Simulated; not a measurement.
HO4S, charge -1, singlet, geometry from GFN2-xTB (a gas-phase anion, which may not be bound at this level); MP2/STO-3G.

A correct input:

Input for the program:
Input:
```yaml
crystal:
  periodic: [false, false, false]
  atoms:
    - {symbol: O, position_ang: [1.38992049, -0.28176098, -0.58148330]}
    - {symbol: S, position_ang: [-0.13445586, 0.02400851, 0.02026324]}
    - {symbol: O, position_ang: [0.12119981, -0.01438956, 1.45858623]}
    - {symbol: O, position_ang: [-0.97063154, -1.05348789, -0.46961795]}
    - {symbol: O, position_ang: [-0.49393968, 1.33543365, -0.48378888]}
    - {symbol: H, position_ang: [1.77890124, -0.27049776, 0.28621944]}
basis:
  gaussian:
    orbitals: STO-3G
total_charge: -1
magnetization: {spin_polarized: false}
correlation: {method: mp2}
```

It converges to -688.69684 Eh.

Edit:
```diff
-    - {symbol: O, position_ang: [0.12119981, -0.01438956, 1.45858623]}
+    - {symbol: O, position_ang: [-0.05775916, 0.01248909, 0.45176014]}
```

Q: What does the program do after this edit?

A: Two atoms were placed far too close. The run ends without an error, but with the wrong result: -667.09454 Eh against -688.69684 Eh for the correct input (21.60 Eh).

Edit:
```diff
 total_charge: -1
-magnetization: {spin_polarized: false}
+magnetization: {spin_polarized: true, initial_magnetization: 2}
 correlation: {method: mp2}
```

Q: What happens when this is run?

A: 2 unpaired electrons were typed, another state of the same parity. The run ends without an error, but with the wrong result: -688.41429 Eh against -688.69684 Eh for the correct input (177.3 kcal/mol). Signs: <S^2> 2.01 in place of 0.00.

Edit:
```diff
 magnetization: {spin_polarized: false}
-correlation: {method: mp2}
+correlation: {method: mp2, frozen_orbitals: {"O": 0}}
```

Q: What happens when this is run?

A: frozen_orbitals names only one element. The program stops before any SCF cycle: `Error: "frozen_orbitals" has no count for S`.
